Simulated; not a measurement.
Reactions of CH6N2Si (`N=C[SiH2]N`).

Computed with an electronic-structure code on PBE0-D4/def2-TZVP structures; ΔE is electronic, products minus reactants. CCSD(T)/CBS is the MP2 limit (def2-TZVPP, def2-QZVPP) plus CCSD(T) − MP2 in def2-TZVPP, frozen cores. This one scheme is used for every species. DFT in def2-TZVPP. def2 core potentials past Kr. For Se, Te outer-core shells are correlated without core-valence functions, which leaves a few kJ/mol of doubt a bond. Scalar relativity is left out up to krypton. Each species was taken in one conformer, which may not be the lowest.

```json
{"reaction": "`N=C[SiH2]N` + H₂Te → `N[SiH2][TeH]` + `C=N`", "CCSD(T)/CBS(def2) (kcal/mol)": "-18.1"}
{"reaction": "`N=C[SiH2]N` + `C=CS` → `C=CS[SiH2]N` + `C=N`", "CCSD(T)/CBS(def2) (kcal/mol)": "?"}
{"reaction": "`N=C[SiH2]N` + H₂Se → `N[SiH2][SeH]` + `C=N`", "CCSD(T)/CBS(def2) (kcal/mol)": "-19.1"}
{"reaction": "`N=C[SiH2]N` + `[SiH3][SeH]` → `N[SiH2][Se][SiH3]` + `C=N`", "CCSD(T)/CBS(def2) (kcal/mol)": "?"}
{"reaction": "`N=C[SiH2]N` + `N[Si](O)(O)O` → `N[SiH2]O[Si](N)(O)O` + `C=N`", "CCSD(T)/CBS(def2) (kcal/mol)": "-32.9"}
{"reaction": "`N=C[SiH2]N` + H₂S → `N=CS` + `N[SiH3]`", "CCSD(T)/CBS(def2) (kcal/mol)": "3.5"}
{"reaction": "`N=C[SiH2]N` + `N[SiH2][SiH2][SiH3]` → `N=C[SiH2][SiH2]N` + `N[SiH2][SiH3]`", "CCSD(T)/CBS(def2) (kcal/mol)": "1.9"}
{"reaction": "`N=C[SiH2]N` + NH₃ → `N[SiH2]N` + `C=N`", "CCSD(T)/CBS(def2) (kcal/mol)": "-16.5"}
{"reaction": "`N=C[SiH2]N` + `C[SiH3]` → `N=CC[SiH3]` + `N[SiH3]`", "CCSD(T)/CBS(def2) (kcal/mol)": "?"}
```

Question: Fill in the missing values. (Best estimate.)

Answer: The calculation gave: `N=C[SiH2]N` + `C=CS` → `C=CS[SiH2]N` + `C=N`: -18.5 kcal/mol; `N=C[SiH2]N` + `[SiH3][SeH]` → `N[SiH2][Se][SiH3]` + `C=N`: -20.9 kcal/mol; `N=C[SiH2]N` + `C[SiH3]` → `N=CC[SiH3]` + `N[SiH3]`: +4.3 kcal/mol.

Largest T1 diagnostic: 0.014, for `N=CS`.

Wall-clock times of runs on species here (3 to 15 atoms): PBE0-D4/def2-TZVPP single point (22 runs), 0.25 to 7.5 s each on 2 to 4 threads, plus one NVIDIA H100 GPU for one of the runs; MP2/def2-QZVPP single point (11 runs), 6.5 to 31 s each on 2 to 4 threads, plus one NVIDIA H100 GPU for one of the runs. They ran on various AMD EPYC, Arm Neoverse and Intel Xeon processors (where recorded). Some hosts and some GPUs were shared, and the program was a development build.
